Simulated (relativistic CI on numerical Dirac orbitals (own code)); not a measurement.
**Forbidden transitions in No²⁸⁺**

These numbers are calculated, not measured: Dirac-Coulomb-Breit CI, orbitals from a KLI potential per configuration, a model potential for QED, unscaled Slater integrals (own radial code, finite nucleus).

CI space (outside the closed core [Kr] 4d10 4f14): 5s2 5p6 5d6, 5s2 5p6 5d5 5f, 5s2 5p5 5d7, 5s2 5p6 5d5 6s, 5s2 5p6 5d5 5g, 5s 5p6 5d7, 5s2 5p5 5d6 5f, 5s2 5p6 5d5 6p, 5s2 5p6 5d4 5f 6s, 5s2 5p5 5d6 5g, 5s 5p6 5d6 5f, 5s2 5p6 5d4 6s 6p, 5s2 5p6 5d5 7s, 5s 5p6 5d6 6s, 5p6 5d7 6p, 5s2 5p6 5d4 6s2, 5s2 5p6 5d3 5f 6s2, 5s2 5p6 5d3 5g 6s2, 5s2 5p5 5d4 5f 6s2, 5p6 5d8, 5p5 5d9, 5p5 5d8 5f. Double excitations out of closed p, d and f shells are left out; levels of such configurations are missing from the list, as are those of other unlisted configurations, and high levels can miss mixing partners. These lack a partner that the ground configuration has and come out too high: 5s2 5p5 5d6 5g.

| λ vac (nm) | Lower | Upper | Type | A (s⁻¹) | E lower (cm⁻¹) | E upper (cm⁻¹) |
| --- | --- | --- | --- | --- | --- | --- |
| 39.259 | 5s2 5p6 5d6 5D_3 [4] | 5s2 5p6 5d6 3F_4 [27] | M1 | 8.22e+03 | 148141 | 402859 |
| 39.796 | 5s2 5p6 5d6 5D_4 [5] | 5s2 5p6 5d6 3F_4 [27] | M1 | 1.42e+04 | 151574 | 402859 |
| 40.421 | 5s2 5p6 5d6 5D_3 [4] | 5s2 5p6 5d6 3F_2 [26] | M1 | 1.40e+04 | 148141 | 395538 |
| 44.054 | 5s2 5p6 5d6 3F_4 [1] | 5s2 5p6 5d6 3F_3 [15] | M1 | 1.38e+04 | 0 | 226996 |
| 45.929 | 5s2 5p6 5d6 5D_3 [4] | 5s2 5p6 5d6 3F_2 [25] | M1 | 1.39e+04 | 148141 | 365869 |
| 47.843 | 5s2 5p6 5d6 3P_2 [2] | 5s2 5p6 5d6 3F_3 [15] | M1 | 1.22e+04 | 17979 | 226996 |
| 48.945 | 5s2 5p6 5d6 5D_3 [19] | 5s2 5p6 5d6 3P_2 [32] | M1 | 8.00e+04 | 333479 | 537792 |
| 50.544 | 5s2 5p6 5d6 3H_4 [18] | 5s2 5p6 5d6 1G_4 [31] | M1 | 1.18e+05 | 327754 | 525602 |
| 51.135 | 5s2 5p6 5d6 5D_1 [6] | 5s2 5p6 5d6 3D_1 [23] | M1 | 4.70e+04 | 160657 | 356219 |
| 51.870 | 5s2 5p6 5d6 3G_5 [7] | 5s2 5p6 5d6 1G_4 [24] | M1 | 5.34e+04 | 170439 | 363230 |
| 52.509 | 5s2 5p6 5d6 3F_4 [1] | 5s2 5p6 5d6 3D_3 [10] | M1 | 2.76e+04 | 0 | 190445 |
| 53.083 | 5s2 5p6 5d6 3H_5 [20] | 5s2 5p6 5d6 1G_4 [31] | M1 | 7.10e+04 | 337216 | 525602 |
| 53.955 | 5s2 5p6 5d6 5D_3 [4] | 5s2 5p6 5d6 5D_3 [19] | M1 | 5.94e+04 | 148141 | 333479 |
| 54.501 | 5s2 5p6 5d6 5D_2 [16] | 5s2 5p6 5d6 3P_1 [30] | M1 | 2.62e+05 | 312982 | 496463 |
| 54.974 | 5s2 5p6 5d6 5D_4 [5] | 5s2 5p6 5d6 5D_3 [19] | M1 | 5.17e+04 | 151574 | 333479 |
| 55.074 | 5s2 5p6 5d6 3D_1 [23] | 5s2 5p6 5d6 3P_2 [32] | M1 | 5.94e+04 | 356219 | 537792 |
| 55.749 | 5s2 5p6 5d6 1G_4 [13] | 5s2 5p6 5d6 3F_4 [27] | M1 | 2.69e+04 | 223485 | 402859 |
| 55.948 | 5s2 5p6 5d6 3F_2 [9] | 5s2 5p6 5d6 3F_2 [25] | M1 | 4.36e+04 | 187133 | 365869 |
| 56.760 | 5s2 5p6 5d6 5D_4 [5] | 5s2 5p6 5d6 3H_4 [18] | M1 | 1.23e+05 | 151574 | 327754 |
| 56.862 | 5s2 5p6 5d6 3F_3 [15] | 5s2 5p6 5d6 3F_4 [27] | M1 | 3.73e+04 | 226996 | 402859 |
| 56.937 | 5s2 5p6 5d6 3G_5 [7] | 5s2 5p6 5d6 1I_6 [21] | M1 | 1.62e+04 | 170439 | 346072 |
| 57.005 | 5s2 5p6 5d6 3D_3 [10] | 5s2 5p6 5d6 3F_2 [25] | M1 | 2.40e+04 | 190445 | 365869 |
| 57.033 | 5s2 5p6 5d6 5D_0 [17] | 5s2 5p6 5d6 3P_1 [30] | M1 | 6.50e+04 | 321126 | 496463 |
| 57.225 | 5s2 5p6 5d6 3H_6 [8] | 5s2 5p6 5d6 1I_6 [21] | M1 | 3.76e+04 | 171324 | 346072 |
| 57.270 | 5s2 5p6 5d6 3P_1 [12] | 5s2 5p6 5d6 3F_2 [26] | M1 | 2.52e+04 | 220926 | 395538 |
| 57.593 | 5s2 5p6 5d6 3F_3 [22] | 5s2 5p6 5d6 1G_4 [31] | M1 | 3.54e+04 | 351969 | 525602 |
| 57.875 | 5s2 5p6 5d6 3D_3 [10] | 5s2 5p6 5d6 1G_4 [24] | M1 | 1.37e+04 | 190445 | 363230 |
| 58.328 | 5s2 5p6 5d6 3D_2 [14] | 5s2 5p6 5d6 3F_2 [26] | M1 | 5.07e+04 | 224093 | 395538 |
| 58.672 | 5s2 5p6 5d6 3F_4 [1] | 5s2 5p6 5d6 3G_5 [7] | M1 | 1.73e+04 | 0 | 170439 |
| 59.118 | 5s2 5p6 5d6 3P_2 [2] | 5s2 5p6 5d6 3F_2 [9] | M1 | 5.17e+04 | 17979 | 187133 |
| 59.332 | 5s2 5p6 5d6 3F_3 [15] | 5s2 5p6 5d6 3F_2 [26] | M1 | 4.22e+04 | 226996 | 395538 |
| 59.960 | 5s2 5p6 5d6 3G_5 [7] | 5s2 5p6 5d6 3H_5 [20] | M1 | 2.46e+04 | 170439 | 337216 |
| 60.280 | 5s2 5p6 5d6 3H_6 [8] | 5s2 5p6 5d6 3H_5 [20] | M1 | 4.81e+04 | 171324 | 337216 |
| 60.665 | 5s2 5p6 5d6 5D_3 [4] | 5s2 5p6 5d6 5D_2 [16] | M1 | 1.44e+05 | 148141 | 312982 |
| 60.666 | 5s2 5p6 5d6 3F_2 [9] | 5s2 5p6 5d6 3F_3 [22] | M1 | 2.73e+04 | 187133 | 351969 |
| 61.910 | 5s2 5p6 5d6 3D_3 [10] | 5s2 5p6 5d6 3F_3 [22] | M1 | 3.89e+04 | 190445 | 351969 |
| 62.317 | 5s2 5p6 5d6 5D_1 [6] | 5s2 5p6 5d6 5D_0 [17] | M1 | 2.05e+05 | 160657 | 321126 |
| 63.567 | 5s2 5p6 5d6 3G_5 [7] | 5s2 5p6 5d6 3H_4 [18] | M1 | 2.20e+04 | 170439 | 327754 |
| 63.677 | 5s2 5p6 5d6 3P_0 [3] | 5s2 5p6 5d6 3P_1 [12] | M1 | 3.36e+04 | 63883 | 220926 |
| 65.649 | 5s2 5p6 5d6 5D_1 [6] | 5s2 5p6 5d6 5D_2 [16] | M1 | 4.19e+04 | 160657 | 312982 |
| 65.974 | 5s2 5p6 5d6 3F_4 [1] | 5s2 5p6 5d6 5D_4 [5] | M1 | 7.67e+04 | 0 | 151574 |
| 67.503 | 5s2 5p6 5d6 3F_4 [1] | 5s2 5p6 5d6 5D_3 [4] | M1 | 6.23e+04 | 0 | 148141 |
| 68.331 | 5s2 5p6 5d6 3F_2 [9] | 5s2 5p6 5d6 5D_3 [19] | M1 | 1.74e+04 | 187133 | 333479 |
| 70.088 | 5s2 5p6 5d6 3P_2 [2] | 5s2 5p6 5d6 5D_1 [6] | M1 | 8.62e+04 | 17979 | 160657 |
| 76.827 | 5s2 5p6 5d6 3P_2 [2] | 5s2 5p6 5d6 5D_3 [4] | M1 | 2.12e+04 | 17979 | 148141 |

Terms are leading LS components. Brackets give the number of a level in order of energy, since labels repeat. The list gives strong lines, with weight on those to low levels, among the lowest 400 of 10701 levels, so that lines to higher ones, which can be the strongest, are missing. Levels whose partners in the same complex of configurations lie outside the list can be far off, and so can their lines. Rates are taken at the computed energies, electric ones in the length gauge.

At this charge energies of transitions that change n are usually good to better than 1 %, and those within a shell (Δn = 0) to a few per cent. Terms inside the open d or f shell come out 10 to 20 % too wide with unscaled integrals.

LS names give the leading component of a level, which can be under half, so a name can repeat, a term be missing and a line seem to break the LS rules.

Timing: the calculation behind this took 19 s of wall time on one thread of Arm Neoverse V2. The host was shared with other jobs.
